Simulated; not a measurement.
`[CH3][Hf]([CH3])([F])[F]` + NH₃ → `[CH3][Hf]([CH3])([NH2])[F]` + H–F  (ligand exchange at the Hf–F bond)

Computed with an electronic-structure code on PBE0-D4/def2-TZVP structures; ΔE is electronic, products minus reactants. CCSD(T)/CBS adds triple-zeta CCSD(T) − MP2 to the extrapolated MP2 energy (def2 sets, frozen cores). This one scheme is used for every species. DFT in def2-TZVPP. Elements past krypton have def2 core potentials. For Hf outer-core shells are correlated without core-valence functions, which leaves a few kJ/mol of doubt a bond. One conformer a species, not always the lowest.

```
             level  ΔE (kJ/mol)
      CAM-B3LYP-D4        130.4
               PBE        129.1
             BHLYP        131.2
RPA@PBE/def2-TZVPP        118.6
      MP2/def2-SVP        130.4
     HF/def2-TZVPP        132.5
   CCSD/def2-TZVPP        119.8
    MP2/def2-QZVPP        115.2
```

(1) What does CCSD(T)/CBS give? (An estimate is asked.)

Largest T1 diagnostic among the species: 0.015.

Answers

(1) The program gave: +117.4 kJ/mol. The listed levels differ from it by 13.0, 11.7, 13.8, 1.2, 13.0, 15.1, 2.4, -2.2 kJ/mol.

In def2-TZVPP, CCSD(T) changes the Hartree–Fock value by −14.0 kJ/mol (the triples alone add −1.3 kJ/mol) and MP2 changes it by −17.0 kJ/mol. From BLYP to BHLYP (50 % exact exchange), in def2-TZVPP and without D4, ΔE moves by −4.9 kJ/mol. The D4 term adds −5.3 kJ/mol with B3LYP and −3.1 kJ/mol with PBE0; it sums over pairs of atoms, weighted by their polarisabilities, and B3LYP, whose exchange is more repulsive, gets the larger term.

B3LYP here is the variant with VWN-RPA as its local correlation; programs differ in this.

CCSD(T)/CBS has its own doubt, a few kJ/mol and more with outer-core shells, so smaller differences from it don't rank the levels.

Wall-clock times of runs on species here (2 to 13 atoms): PBE0-D4/def2-TZVPP single point (4 runs), 0.15 to 9.5 s each on 2 to 4 threads; CCSD(T)/def2-QZVPP single point (2 runs), 0.75 to 10 s each on 2 threads; CCSD(T)/def2-SVP single point (4 runs), 0.15 to 40 s each on 2 to 4 threads; PBE0-D4/def2-TZVP vibrational analysis (4 runs), 1.2 s to 3 min each on 2 to 4 threads, plus one NVIDIA H100 GPU for one of the runs. They ran on AMD EPYC 7R13 or Arm Neoverse V2 (where recorded). Some hosts and some GPUs were shared, and the program was a development build.
